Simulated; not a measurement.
Problem. Charge is removed step by step from the 6s1/2 level of Bh7+, starting from [Rn] 5f14. Method: Dirac Kohn-Sham, PBE, spin-unpolarised, spherical densities, point nucleus; computed with a radial shooting solver on a logarithmic mesh with Libxc functionals. At the starting occupation the eigenvalue is -183.13 eV. Estimate the energy to remove one whole electron from this level, the eigenvalue at the end, and how far E(n) bends from a straight line.

Solution. Delta-SCF 193.07 eV; final eigenvalue -203.08 eV; the deviation from the straight line is -2.494 eV at 0.5 electron removed, the largest on the grid computed. Slater's transition state (half an electron removed) gives 193.05 eV. Integrating minus the eigenvalue over the occupation (Janak's theorem) gives 193.07 eV. The mean slope of the eigenvalue, de/dn, is 20.0 eV per electron.

Run times: 5 timed runs behind this took 0.2 to 0.21 s of wall time each (median 0.2 s), on one thread (processor not recorded).
